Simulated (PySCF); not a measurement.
## ³¹P chemical shifts

Theoretical values (PySCF 2.14.0 with density-fitted response routines): NMR shieldings at PBE0/pcSseg-1/GIAO, structure optimised with GFN2-xTB. Equivalent nuclei averaged, isolated molecule, non-relativistic, a single conformation.

Shieldings were converted by a linear fit to measured shifts: ³¹P: δ = 270.09 − 0.828σ (rms 18.1 ppm, 64 shifts vs H3PO4, solution or neat liquid). Occasional misses reach two or three times the rms, and more in compound classes unlike the fitted ones.

**Question.** Give the ³¹P shifts of `CC#CC[SiH2]N[SiH2]P`, `P[Si@@H]1[SiH2]CCN[SiH2]1`, `C=C/C=C\N([SiH3])[SiH2]P`, `P[SiH2]N[C@@H]1C=CC[SiH2]1`, `CC#C[Si@H](P)CN[SiH3]`, `C=CN1C[SiH2][Si@H](P)C1`, `CN(C)[SiH2]C#C[SiH2]P`, `P[Si@H]1CC[SiH2]N[SiH2]1`, `C=C/C=C/N([SiH3])[SiH2]P`.

**Answer.** 
```
                  compound                   environment  δ (ppm)
       CC#CC[SiH2]N[SiH2]P  phosphorus bonded to Si, 2 H   -243.2
 P[Si@@H]1[SiH2]CCN[SiH2]1  phosphorus bonded to Si, 2 H   -248.4
  C=C/C=C\N([SiH3])[SiH2]P  phosphorus bonded to Si, 2 H   -238.8
P[SiH2]N[C@@H]1C=CC[SiH2]1  phosphorus bonded to Si, 2 H   -247.6
     CC#C[Si@H](P)CN[SiH3]  phosphorus bonded to Si, 2 H   -232.1
   C=CN1C[SiH2][Si@H](P)C1  phosphorus bonded to Si, 2 H   -230.6
     CN(C)[SiH2]C#C[SiH2]P  phosphorus bonded to Si, 2 H   -227.2
  P[Si@H]1CC[SiH2]N[SiH2]1  phosphorus bonded to Si, 2 H   -245.3
  C=C/C=C/N([SiH3])[SiH2]P  phosphorus bonded to Si, 2 H   -235.6
```

Time and hardware: 9 timed runs behind this (PBE0/pcSseg-1 NMR shielding; inputs of 19 to 20 atoms) needed 40 s to 1.7 min of wall time each (median 72 s), on one thread of Arm Neoverse N1 or Arm Neoverse V1. The hosts were shared with other jobs.
